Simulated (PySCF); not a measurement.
CH2FNOSi, SMILES [SiH2](OC#N)F. Heavy atoms are numbered as in [N:1]#[C:2][O:3][SiH2:4][F:5]. Hydrogens are named by the atom that carries them.

Geometry optimised at ωB97X-D3(BJ)/def2-SVP. The structure was generated by enumeration, and PubChem lists no compound with its InChIKey, so it may never have been made. Other conformers were not sampled.

Method: PBE/def2-TZVP (PySCF).

ESP charges are fitted to the potential on shells at 1.4 to 2.0 van der Waals radii. Atomic charges (e), one atom of each kind:

```tsv
atom	ESP fit	Löwdin	meta-Löwdin	IAO	Mulliken
N1	-0.50	0.03	-0.28	-0.31	-0.05
C2	0.49	-0.41	0.26	0.29	-0.01
O3	-0.26	0.23	-0.46	-0.49	-0.22
Si4 (SiH2)	0.56	0.17	1.12	1.26	0.54
F5	-0.21	0.03	-0.46	-0.50	-0.25
H on Si4	-0.03	-0.03	-0.08	-0.12	0.00
```

Computed Mayer and Wiberg (Löwdin basis) orders of the bonds:
```tsv
bond	Mayer	Wiberg
N1–C2	3.01	3.35
C2–O3	1.19	1.85
O3–Si4	1.01	1.35
Si4–F5	1.19	1.79
```
